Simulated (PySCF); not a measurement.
carbon diselenide (CSe2), SMILES C(=[Se])=[Se]. Atoms are numbered in the order given.

```xyz
3

Se     0.0000     0.0000     1.6827
C      0.0000     0.0000     0.0000
Se     0.0000     0.0000    -1.6827
```
Charge 0, spin multiplicity 1.

Coordinates come from a ωB97X-D3(BJ)/def2-TZVP optimisation.

Calculation: PySCF with HF/def2-TZVPD.

Mulliken values depend strongly on the basis, most of all with diffuse functions as here. ESP charges are fitted to the potential on shells at 1.4 to 2.0 van der Waals radii. Atomic charges (e):

```
atom  meta-Löwdin  ESP fit         IAO  Mulliken
----  -----------  -------  ----------  --------
Se1          0.08     0.10  (withheld)     -0.05
C2          -0.15    -0.20  (withheld)      0.09
Se3          0.08     0.10  (withheld)     -0.05
```

What belongs in the gaps? (Estimate from the structure and the level; the computed values follow.)


- Se1, IAO: 0.12
- C2, IAO: -0.24
- Se3, IAO: 0.12
